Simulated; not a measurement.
Cartesian coordinates in Å:
```
S 1.696 -1.517 0.999
S 0.413 -0.321 2.085
Si -0.605 0.653 0.500
C -0.067 0.701 -1.215
O -1.136 -0.243 -0.780
H 0.835 -2.521 0.755
H -1.542 1.617 1.116
H -0.428 1.446 -1.920
H 0.834 0.185 -1.539
```

Charge 0, multiplicity 1.

**Question.** List the CAM-B3LYP/def2-TZVPP orbital energies in eV (the Gaussian-basis code of the program). (Best estimate.)

**Answer.** The program gave: Occupied: -2420.88, -2420.70, -1802.06, -522.46, -279.94, -218.85, -218.70, -163.47, -163.35, -163.32, -163.18, -163.18, -163.08, -146.55, -101.90, -101.88, -101.85, -29.85, -24.43, -20.53, -19.87, -16.22, -14.67, -14.18, -13.49, -12.59, -11.95, -11.56, -10.01, -9.75, -8.88, -8.66. Lowest empty: -0.34, 0.71, 1.17, 1.79, 2.53, 3.12, 3.41, 3.98.
